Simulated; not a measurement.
Input (PBE-QIDH/def2-TZVPD):

Input:
```yaml
crystal:
  periodic: [false, false, false]
  atoms:
    - {symbol: C, position_ang: [-2.38256365, -0.00941317, 0.17512316]}
    - {symbol: C, position_ang: [-1.07179191, 0.39012302, 0.08427846]}
    - {symbol: C, position_ang: [-0.00505865, -0.48402376, -0.00637799]}
    - {symbol: Cl, position_ang: [1.62069297, 0.06296259, -0.11833539]}
    - {symbol: H, position_ang: [-3.18143663, 0.71408958, 0.24397574]}
    - {symbol: H, position_ang: [-2.65390982, -1.05719620, 0.18047044]}
    - {symbol: H, position_ang: [-0.84544331, 1.45115902, 0.08242589]}
    - {symbol: H, position_ang: [-0.11450544, -1.55853309, -0.01331228]}
basis:
  gaussian:
    orbitals: def2-TZVPD
hamiltonian:
  xc: {name: PBE-QIDH}
magnetization: {spin_polarized: true, initial_magnetization: 1}
correlation: {electrons: outside_noble_gas}
```

Output:

```
WARN dft: RAYON_NUM_THREADS=4 ignored (pool sized by the plan → 4); use --threads N
Functional definition: PBE-QIDH
integrals: 0.35 GiB planned
1274 factors; integrals over basis functions are off by at most 1.1e-3 eV
mean field: 1.46 GiB planned
mean field evaluation 1: about -15677.5507 eV, gradient 2.5e1 eV
mean field evaluation 2: about -15677.6149 eV, gradient 2.5e1 eV
mean field evaluation 4: about -15681.0096 eV, gradient 2.7e0 eV
mean field evaluation 8: about -15681.1493 eV, gradient 9.0e-1 eV
mean field evaluation 16: about -15681.1750 eV, gradient 4.3e-3 eV
mean field -15681.17496602 eV, -576.2725509190 hartree, gradient 4.4e-6 eV, S^2 0.866740; 0 other end points of the search recorded, 0 dependent functions left out
8 core orbitals not correlated
reference -15681.17498315 eV, -576.2725515485 hartree; 12, 11 occupied and 173, 174 virtual orbitals, 1274 factors
second order -19.50177187 eV of doubles, -0.00000000 eV of singles
Total energy: -15687.67557377 eV, -576.5114438477 hartree
```

The determinant is spin-contaminated: <S^2> is 0.87 against 0.75 for a pure state.
